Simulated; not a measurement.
Program: an electronic-structure code.

input.yaml

```yaml
crystal:
  periodic: [false, false, false]
  atoms:
    - { symbol: Si, position_ang: [-0.198622, -0.063952, 0.027035] }
    - { symbol: C, position_ang: [-0.152311, -0.066195, 1.936709] }
    - { symbol: H, position_ang: [-1.170406, 0.063537, 2.343503] }
    - { symbol: H, position_ang: [0.257005, -1.013676, 2.324444] }
    - { symbol: H, position_ang: [0.47884, 0.760012, 2.304409] }
    - { symbol: O, position_ang: [1.399332, -0.264319, -0.60054] }
    - { symbol: Si, position_ang: [2.682116, -1.356889, -0.924922] }
    - { symbol: H, position_ang: [2.186505, -2.575939, -1.68849] }
    - { symbol: H, position_ang: [3.716106, -0.635299, -1.760169] }
    - { symbol: H, position_ang: [3.336538, -1.83924, 0.36069] }
    - { symbol: C, position_ang: [-0.869079, 1.584058, -0.650244] }
    - { symbol: H, position_ang: [-1.901646, 1.753657, -0.299139] }
    - { symbol: H, position_ang: [-0.238368, 2.420564, -0.306683] }
    - { symbol: H, position_ang: [-0.868582, 1.580017, -1.751979] }
    - { symbol: H, position_ang: [-1.056628, -1.228738, -0.461123] }
basis:
  gaussian: { orbitals: "6-31G" }
hamiltonian:
  xc: pbe
  dispersion: d4
md:
  timestep: 0.5
  n_steps: 25
  ensemble: nvt_langevin
  initial_velocities: maxwell_boltzmann
  seed: 776239
```

Command:

```bash
$ dft run input.yaml --threads 1 --pin off --max-ram 2048MiB --backend cpu --events-out ev --progress --plain --runs-dir out
```

Q: Does this input run?

A: The input was rejected before any iteration.

```
Error: invalid value for `md.temperature`: is required — the nvt_* ensembles, npt_langevin and the maxwell_boltzmann velocity draw need a target temperature in K
```

Run time: the PBE-D4/6-31G dynamics run behind this (15 atoms in its input) lasted 0.02 s of wall time on one thread of Arm Neoverse V2. The host was shared, so the time is rough. The program was a development build.
